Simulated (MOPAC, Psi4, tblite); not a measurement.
Interaction energy of C3H6O ··· H3B (SMILES CC(C)=O and B), singlet. Monomers: optimised at B3LYP-D3(BJ) (def2-TZVP), held rigid. Orientation: lowest of the rigid-body minima from ten starts at GFN2-xTB (searched outside a hard wall at short contacts). R is the distance of the centres of mass, along which the second monomer moves. The shortest distances reach bonding range, where SAPT0 and rigid monomers are unreliable.

Geometry at R = 2.89 Å (first 10 atoms: monomer A):
```
14

C     -1.2818    -0.1508    -0.1091
C     -0.0100     0.6191     0.1717
C      1.2865    -0.1469     0.0247
O     -0.0286     1.7829     0.4975
H     -2.1477     0.4840     0.0622
H     -1.3383    -1.0362     0.5290
H     -1.2838    -0.5048    -1.1432
H      1.3144    -0.9716     0.7417
H      2.1321     0.5147     0.1969
H      1.3572    -0.5904    -0.9713
B     -1.4715     2.9399     0.7287
H     -0.7015     3.8035     1.0041
H     -1.9118     2.2407     1.5841
H     -1.8009     2.7754    -0.4022
```

Computed with: SAPT0/jun-cc-pVDZ, frozen core (Psi4); AM1, restricted, heats of formation (MOPAC); GFN2-xTB (tblite); HF/aug-cc-pVDZ, counterpoise-corrected (Psi4); BLYP/def2-TZVP, counterpoise-corrected (Psi4).

Interaction energies in kcal/mol (negative: bound); R is the distance of the centres of mass, d the O4···B11 distance.

```json
[
 {"R / Å": "2.29", "d / Å": "1.32", "SAPT0/jun-cc-pVDZ": "43.78", "AM1": "50.39", "GFN2-xTB": "38.14", "HF/aug-cc-pVDZ": "74.61", "BLYP/def2-TZVP": "56.09"},
 {"R / Å": "2.50", "d / Å": "1.50", "SAPT0/jun-cc-pVDZ": "7.24", "AM1": "7.08", "GFN2-xTB": "3.12", "HF/aug-cc-pVDZ": "27.07", "BLYP/def2-TZVP": "13.38"},
 {"R / Å": "2.70", "d / Å": "1.69", "SAPT0/jun-cc-pVDZ": "-4.27", "AM1": "-8.69", "GFN2-xTB": "-7.40", "HF/aug-cc-pVDZ": "8.77", "BLYP/def2-TZVP": "-1.56"},
 {"R / Å": "2.89", "d / Å": "1.86", "SAPT0/jun-cc-pVDZ": "-7.35", "AM1": "-12.28", "GFN2-xTB": "-9.40", "HF/aug-cc-pVDZ": "1.49", "BLYP/def2-TZVP": "-6.18"},
 {"R / Å": "3.09", "d / Å": "2.05", "SAPT0/jun-cc-pVDZ": "-7.68", "AM1": "-8.93", "GFN2-xTB": "-8.28", "HF/aug-cc-pVDZ": "-1.71", "BLYP/def2-TZVP": "-7.02"},
 {"R / Å": "3.27", "d / Å": "2.22", "SAPT0/jun-cc-pVDZ": "-7.07", "AM1": "-4.72", "GFN2-xTB": "-6.43", "HF/aug-cc-pVDZ": "-2.83", "BLYP/def2-TZVP": "-6.42"},
 {"R / Å": "3.62", "d / Å": "2.56", "SAPT0/jun-cc-pVDZ": "-5.37", "AM1": "-0.84", "GFN2-xTB": "-3.36", "HF/aug-cc-pVDZ": "-3.09", "BLYP/def2-TZVP": "-4.46"},
 {"R / Å": "3.92", "d / Å": "2.85", "SAPT0/jun-cc-pVDZ": "-4.01", "AM1": "-0.32", "GFN2-xTB": "-1.98", "HF/aug-cc-pVDZ": "-2.62", "BLYP/def2-TZVP": "-2.99"},
 {"R / Å": "4.38", "d / Å": "3.30", "SAPT0/jun-cc-pVDZ": "-2.44", "AM1": "-0.39", "GFN2-xTB": "-1.14", "HF/aug-cc-pVDZ": "-1.76", "BLYP/def2-TZVP": "-1.56"},
 {"R / Å": "5.08", "d / Å": "3.99", "SAPT0/jun-cc-pVDZ": "-1.15", "AM1": "-0.39", "GFN2-xTB": "-0.65", "HF/aug-cc-pVDZ": "-0.91", "BLYP/def2-TZVP": "-0.65"},
 {"R / Å": "6.10", "d / Å": "5.00", "SAPT0/jun-cc-pVDZ": "-0.46", "AM1": "-0.22", "GFN2-xTB": "-0.29", "HF/aug-cc-pVDZ": "-0.38", "BLYP/def2-TZVP": "-0.28"},
 {"R / Å": "7.41", "d / Å": "6.30", "SAPT0/jun-cc-pVDZ": "-0.18", "AM1": "-0.10", "GFN2-xTB": "-0.12", "HF/aug-cc-pVDZ": "-0.15", "BLYP/def2-TZVP": "-0.13"}
]
```

Lowest grid point: SAPT0/jun-cc-pVDZ -7.68 kcal/mol at R = 3.09 Å; AM1 -12.28 kcal/mol at R = 2.89 Å; GFN2-xTB -9.40 kcal/mol at R = 2.89 Å; HF/aug-cc-pVDZ -3.09 kcal/mol at R = 3.62 Å; BLYP/def2-TZVP -7.02 kcal/mol at R = 3.09 Å.
